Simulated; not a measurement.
Values are calculated unless marked as measured or tabulated.
Ra2+, configuration [Xe] 4f14 5d10 6p6 6d2 (not the ground configuration).

Code: a radial shooting solver on a logarithmic mesh with Libxc functionals. Model: Dirac Kohn-Sham, HCTH/407, spin-unpolarised, spherical densities, finite nucleus; open shells are shared between the two j in proportion to 2j + 1; Fermi nuclear charge, rms radius 5.7211 fm.

Energy parts (hartree):
| part | energy |
|---|---|
| total | -25048.7434 |
| kinetic | 29963.5937 |
| electron-nucleus | -63954.9256 |
| Hartree | 9397.0740 |
| exchange-correlation | -454.4854 |

Orbitals (lengths in bohr, moments of r in powers of bohr; r(90%) holds 90 % of the orbital's charge):
[
 {"orbital": "1s1/2", "occ.": "2", "eigenvalue (hartree)": "-3818.224", "<r>": "0.01457", "r(90%)": "0.0269", "<r^2>": "0.0002967", "<r^4>": "2.481e-07"},
 {"orbital": "2s1/2", "occ.": "2", "eigenvalue (hartree)": "-702.2401", "<r>": "0.06047", "r(90%)": "0.0954", "<r^2>": "0.004400", "<r^4>": "0.00003438"},
 {"orbital": "2p1/2", "occ.": "2", "eigenvalue (hartree)": "-676.8960", "<r>": "0.04921", "r(90%)": "0.0829", "<r^2>": "0.003055", "<r^4>": "0.00001987"},
 {"orbital": "2p3/2", "occ.": "4", "eigenvalue (hartree)": "-563.9139", "<r>": "0.05889", "r(90%)": "0.0957", "<r^2>": "0.004225", "<r^4>": "0.00003506"},
 {"orbital": "3s1/2", "occ.": "2", "eigenvalue (hartree)": "-174.9034", "<r>": "0.1572", "r(90%)": "0.232", "<r^2>": "0.02844", "<r^4>": "0.001227"},
 {"orbital": "3p1/2", "occ.": "2", "eigenvalue (hartree)": "-163.2545", "<r>": "0.1480", "r(90%)": "0.224", "<r^2>": "0.02564", "<r^4>": "0.001047"},
 {"orbital": "3p3/2", "occ.": "4", "eigenvalue (hartree)": "-137.5222", "<r>": "0.1655", "r(90%)": "0.248", "<r^2>": "0.03183", "<r^4>": "0.001586"},
 {"orbital": "3d3/2", "occ.": "4", "eigenvalue (hartree)": "-118.5444", "<r>": "0.1430", "r(90%)": "0.222", "<r^2>": "0.02401", "<r^4>": "0.001016"},
 {"orbital": "3d5/2", "occ.": "6", "eigenvalue (hartree)": "-113.1975", "<r>": "0.1483", "r(90%)": "0.229", "<r^2>": "0.02567", "<r^4>": "0.001147"},
 {"orbital": "4s1/2", "occ.": "2", "eigenvalue (hartree)": "-43.56281", "<r>": "0.3436", "r(90%)": "0.492", "<r^2>": "0.1334", "<r^4>": "0.02558"},
 {"orbital": "4p1/2", "occ.": "2", "eigenvalue (hartree)": "-38.36079", "<r>": "0.3427", "r(90%)": "0.497", "<r^2>": "0.1338", "<r^4>": "0.02632"},
 {"orbital": "4p3/2", "occ.": "4", "eigenvalue (hartree)": "-31.79647", "<r>": "0.3783", "r(90%)": "0.547", "<r^2>": "0.1626", "<r^4>": "0.03869"},
 {"orbital": "4d3/2", "occ.": "4", "eigenvalue (hartree)": "-23.35834", "<r>": "0.3773", "r(90%)": "0.560", "<r^2>": "0.1642", "<r^4>": "0.04190"},
 {"orbital": "4d5/2", "occ.": "6", "eigenvalue (hartree)": "-22.13594", "<r>": "0.3883", "r(90%)": "0.576", "<r^2>": "0.1736", "<r^4>": "0.04676"},
 {"orbital": "4f5/2", "occ.": "6", "eigenvalue (hartree)": "-11.06960", "<r>": "0.3839", "r(90%)": "0.600", "<r^2>": "0.1738", "<r^4>": "0.05540"},
 {"orbital": "4f7/2", "occ.": "8", "eigenvalue (hartree)": "-10.76474", "<r>": "0.3895", "r(90%)": "0.608", "<r^2>": "0.1788", "<r^4>": "0.05853"},
 {"orbital": "5s1/2", "occ.": "2", "eigenvalue (hartree)": "-9.71127", "<r>": "0.7310", "r(90%)": "1.03", "<r^2>": "0.5975", "<r^4>": "0.5033"},
 {"orbital": "5p1/2", "occ.": "2", "eigenvalue (hartree)": "-7.76639", "<r>": "0.7656", "r(90%)": "1.09", "<r^2>": "0.6584", "<r^4>": "0.6229"},
 {"orbital": "5p3/2", "occ.": "4", "eigenvalue (hartree)": "-6.31594", "<r>": "0.8456", "r(90%)": "1.21", "<r^2>": "0.8026", "<r^4>": "0.9268"},
 {"orbital": "5d3/2", "occ.": "4", "eigenvalue (hartree)": "-3.46953", "<r>": "0.9679", "r(90%)": "1.41", "<r^2>": "1.065", "<r^4>": "1.736"},
 {"orbital": "5d5/2", "occ.": "6", "eigenvalue (hartree)": "-3.25991", "<r>": "0.9974", "r(90%)": "1.46", "<r^2>": "1.131", "<r^4>": "1.960"},
 {"orbital": "6s1/2", "occ.": "0", "eigenvalue (hartree)": "-1.96931", "<r>": "1.628", "r(90%)": "2.31", "<r^2>": "2.956", "<r^4>": "12.44"},
 {"orbital": "6p1/2", "occ.": "2", "eigenvalue (hartree)": "-1.42340", "<r>": "1.821", "r(90%)": "2.61", "<r^2>": "3.711", "<r^4>": "20.07"},
 {"orbital": "6p3/2", "occ.": "4", "eigenvalue (hartree)": "-1.18248", "<r>": "2.028", "r(90%)": "2.90", "<r^2>": "4.604", "<r^4>": "30.92"},
 {"orbital": "6d3/2", "occ.": "0.8", "eigenvalue (hartree)": "-0.54893", "<r>": "2.839", "r(90%)": "4.22", "<r^2>": "9.175", "<r^4>": "132.6"},
 {"orbital": "6d5/2", "occ.": "1.2", "eigenvalue (hartree)": "-0.52729", "<r>": "2.934", "r(90%)": "4.36", "<r^2>": "9.797", "<r^4>": "150.8"},
 {"orbital": "5f5/2", "occ.": "0", "eigenvalue (hartree)": "-0.52410", "<r>": "1.770", "r(90%)": "2.88", "<r^2>": "3.853", "<r^4>": "31.54"},
 {"orbital": "5f7/2", "occ.": "0", "eigenvalue (hartree)": "-0.50742", "<r>": "1.813", "r(90%)": "2.95", "<r^2>": "4.044", "<r^4>": "34.84"}
]

The highest occupied level is 6d5/2 at -14.348 eV. The configuration is held as typed, so some empty levels lie below it. The electron density at the nucleus is 4.428e+06 e/bohr^3. Summed over all electrons, <r^2> = 67.58 bohr^2, which gives a Langevin (diamagnetic) susceptibility term of -53.5 x 10^-6 cm^3/mol. The density falls to 0.001 e/bohr^3 at r = 4.43 bohr.

Run time: the calculation behind this took 0.27 s (wall time) on one thread (processor not recorded).
